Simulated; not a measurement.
Problem. These are the eigenvalues of the occupied orbitals of an atom or ion with whole-number occupations (hartree). Method: non-relativistic Kohn-Sham, BLYP, spin-polarised, spherical densities, point nucleus; computed with a radial shooting solver on a logarithmic mesh with Libxc functionals.

1s down: -4301.953
1s up: -4301.953
2s up: -759.3114
2s down: -759.3074
2p up: -736.5918
2p down: -736.5895
3s up: -197.7628
3s down: -197.7139
3p up: -186.4604
3p down: -186.4153
3d up: -165.3278
3d down: -165.2944
4s up: -53.51742
4s down: -53.49898
4p up: -48.16153
4p down: -48.14183
4d up: -38.13536
4d down: -38.11176
4f up: -24.13688
4f down: -24.09952
5s up: -13.61817
5s down: -13.46640
5p up: -11.43714
5p down: -11.28146
5d up: -7.55835
5d down: -7.39704
6s up: -3.54912
6s down: -3.46651
5f up: -2.92010
6p up: -2.87355
6p down: -2.80691
5f down: -2.76757

Which element is it, and in what charge state? The configuration may be excited. Open shells, if any, are filled with parallel spins first.

Solution. Z = 99, einsteinium, charge +5: Es5+ in [Rn] 5f8. The list shows which subshells hold electrons but not how many an open one holds; the 1s level, -4302 hartree, gives Z - s = 92.8 by -(Z - s)^2/2, which with screening narrows Z to a few neighbours, and the depths of the outer levels then fix element, charge and occupations together.

Cost: the run behind this needed 0.27 s of wall time on one thread (processor not recorded).
